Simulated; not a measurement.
Excited configurations of Rf: one electron is placed in a higher orbital outside [Rn] 5f14 6d1 7s2. The ground configuration is [Rn] 5f14 6d2 7s2. Calculated with a radial shooting solver on a logarithmic mesh with Libxc functionals: Dirac Kohn-Sham, PBE, spin-unpolarised, spherical densities, point nucleus; open shells fill j = l - 1/2 first. Excitation = E - E(ground); binding = E(ion) - E, where the ion is the core of charge +1; n* = 1/sqrt(2 binding) in atomic units, and the quantum defect is n - n*.

6f5/2: excitation (eV) 5.057; binding (eV) 0.922; n* 3.841; eigenvalue (eV) -0.429; <r> (bohr) 16.94
7p1/2: excitation (eV) 0.895; binding (eV) 5.085; n* 1.636; eigenvalue (eV) -2.620; <r> (bohr) 4.224
7d3/2: excitation (eV) 4.441; binding (eV) 1.538; n* 2.974; eigenvalue (eV) -0.722; <r> (bohr) 10.95
7f5/2: excitation (eV) 5.335; binding (eV) 0.645; n* 4.592; eigenvalue (eV) -0.367; <r> (bohr) 28.50

The Delta-SCF ionisation energy is 5.980 eV (NIST Atomic Spectra Database: 6.02 eV, theoretical). Self-interaction in the functional shifts the binding energies and quantum defects, so they are the method's values and not measured ones. Spin polarisation and multiplet splitting are left out, so open shells lie too high by an amount that depends on their filling.

Beside tabulated values, note that spin-unpolarised runs miss the spin-polarisation part of the exchange energy of open shells.

Run times: 6 timed runs behind this took 0.38 to 0.5 s of wall time each (median 0.47 s), on one thread (processor not recorded).
